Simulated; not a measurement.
Results of a calculation; reference values are marked as such.
The einsteinium ion Es4+, configuration [Rn] 5f9 (the NIST ground configuration).

Level of theory: scalar-relativistic Kohn-Sham, PBEsol, spin-polarised, spherical densities, finite nucleus; open shells are filled with parallel spins first (spin-orbit coupling, left out, can overturn this in heavy ions); Fermi nuclear charge, rms radius 5.85 fm (estimated from 0.836 A^(1/3) + 0.57 fm) (a radial shooting solver on a logarithmic mesh with Libxc functionals).

Energy parts (eV):
| part | energy |
|---|---|
| total | -919298.58 |
| kinetic | 1117006.49 |
| electron-nucleus | -2356049.43 |
| Hartree | 334186.29 |
| exchange-correlation | -14441.93 |

Orbitals (lengths in bohr, moments of r in powers of bohr; <r^-3> diverges for s and p1/2; r(max) is where P^2 peaks):
| orbital | occ. | eigenvalue (eV) | <r^-3> | <r> | r(max) | <1/r> |
|---|---|---|---|---|---|---|
| 1s down | 1 | -138991.7 | - | 0.01220 | 0.007068 | 140.8 |
| 1s up | 1 | -138991.7 | - | 0.01220 | 0.007068 | 140.8 |
| 2s up | 1 | -26788.29 | - | 0.05116 | 0.04298 | 33.24 |
| 2s down | 1 | -26788.25 | - | 0.05116 | 0.04298 | 33.24 |
| 2p up | 3 | -21648.33 | 65300 | 0.04873 | 0.03757 | 26.56 |
| 2p down | 3 | -21648.30 | 65300 | 0.04873 | 0.03757 | 26.56 |
| 3s up | 1 | -6955.270 | - | 0.1323 | 0.1223 | 12.16 |
| 3s down | 1 | -6954.532 | - | 0.1323 | 0.1223 | 12.16 |
| 3p up | 3 | -5552.159 | 16310 | 0.1382 | 0.1270 | 10.31 |
| 3p down | 3 | -5551.377 | 16310 | 0.1382 | 0.1270 | 10.31 |
| 3d up | 5 | -4467.562 | 1685 | 0.1262 | 0.1042 | 9.473 |
| 3d down | 5 | -4466.937 | 1685 | 0.1262 | 0.1042 | 9.473 |
| 4s up | 1 | -1880.116 | - | 0.2842 | 0.2713 | 5.331 |
| 4s down | 1 | -1879.622 | - | 0.2842 | 0.2713 | 5.331 |
| 4p up | 3 | -1423.010 | 4458 | 0.3094 | 0.2936 | 4.592 |
| 4p down | 3 | -1422.581 | 4457 | 0.3094 | 0.2937 | 4.592 |
| 4d up | 5 | -1010.089 | 426.0 | 0.3198 | 0.2961 | 4.144 |
| 4d down | 5 | -1009.610 | 426.0 | 0.3197 | 0.2961 | 4.144 |
| 4f up | 7 | -589.8566 | 98.02 | 0.3101 | 0.2534 | 3.806 |
| 4f down | 7 | -589.1281 | 98.02 | 0.3100 | 0.2535 | 3.806 |
| 5s up | 1 | -467.9310 | - | 0.5779 | 0.5532 | 2.462 |
| 5s down | 1 | -465.6830 | - | 0.5769 | 0.5526 | 2.468 |
| 5p up | 3 | -321.6820 | 1144 | 0.6544 | 0.6188 | 2.097 |
| 5p down | 3 | -318.8613 | 1151 | 0.6532 | 0.6179 | 2.103 |
| 5d up | 5 | -180.7929 | 92.01 | 0.7547 | 0.6902 | 1.764 |
| 5d down | 5 | -177.5614 | 92.61 | 0.7536 | 0.6888 | 1.768 |
| 6s up | 1 | -103.8124 | - | 1.242 | 1.149 | 1.071 |
| 6s down | 1 | -101.0782 | - | 1.251 | 1.153 | 1.061 |
| 6p up | 3 | -67.4808 | 199.2 | 1.519 | 1.375 | 0.8525 |
| 6p down | 3 | -65.5354 | 191.5 | 1.537 | 1.386 | 0.8401 |
| 5f up | 7 | -51.6615 | 11.89 | 1.045 | 0.8349 | 1.255 |
| 5f down | 2 | -48.5315 | 11.72 | 1.059 | 0.8342 | 1.243 |

The highest occupied level is 5f down at -48.531 eV. Spin moment in Bohr magnetons: 5.

Time and hardware: the calculation behind this needed 0.36 s of wall time on one thread (processor not recorded).
